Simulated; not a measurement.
Results of a calculation; reference values are marked as such.
Ra LX, configuration [Ar] 3d10 4s1 (the NIST ground configuration).

Code: a radial shooting solver on a logarithmic mesh with Libxc functionals. Model: scalar-relativistic Kohn-Sham, PBE, spin-polarised, spherical densities, point nucleus; open shells are filled with parallel spins first (spin-orbit coupling, left out, can overturn this in heavy ions).

Energy parts (hartree):
part                       energy
total                 -22062.0881
kinetic                25924.9567
electron-nucleus      -51213.7903
Hartree                 3526.3784
exchange-correlation    -299.6328

Orbitals (lengths in bohr, moments of r in powers of bohr; r(max) is where P^2 peaks):
| orbital | occ. | eigenvalue (hartree) | r(max) | <1/r> | <r^2> |
|---|---|---|---|---|---|
| 1s up | 1 | -3962.448 | 0.008770 | 113.8 | 0.0002956 |
| 1s down | 1 | -3962.385 | 0.008770 | 113.8 | 0.0002956 |
| 2s up | 1 | -832.8423 | 0.05155 | 26.84 | 0.004425 |
| 2s down | 1 | -832.8025 | 0.05155 | 26.84 | 0.004425 |
| 2p up | 3 | -721.9752 | 0.04356 | 22.88 | 0.003870 |
| 2p down | 3 | -721.9366 | 0.04356 | 22.88 | 0.003870 |
| 3s up | 1 | -296.5296 | 0.1443 | 10.12 | 0.02737 |
| 3s down | 1 | -296.4563 | 0.1443 | 10.12 | 0.02736 |
| 3p up | 3 | -265.0376 | 0.1455 | 9.009 | 0.02853 |
| 3p down | 3 | -264.9598 | 0.1455 | 9.011 | 0.02851 |
| 3d up | 5 | -237.3552 | 0.1181 | 8.400 | 0.02328 |
| 3d down | 5 | -237.2887 | 0.1181 | 8.402 | 0.02326 |
| 4s up | 1 | -147.9886 | 0.3018 | 5.026 | 0.1037 |
| 4s down | 0 | -147.6689 | 0.3017 | 5.031 | 0.1035 |
| 4p up | 0 | -135.9820 | 0.3134 | 4.599 | 0.1118 |
| 4p down | 0 | -135.6532 | 0.3132 | 4.604 | 0.1116 |
| 5s up | 0 | -88.70962 | 0.5240 | 3.017 | 0.2824 |

The highest occupied level is 4s up at -4027.0 eV. Spin moment in Bohr magnetons: 1. For comparison, the ionisation energy in NIST's Atomic Spectra Database is 4040 eV (semi-empirical). In exact Kohn-Sham theory the highest level is minus the ionisation energy, but local and semilocal functionals leave it too shallow, through self-interaction and a potential that decays too fast; potentials with the right tail come closer.

Run time: the calculation behind this took 0.19 s on one thread (processor not recorded).
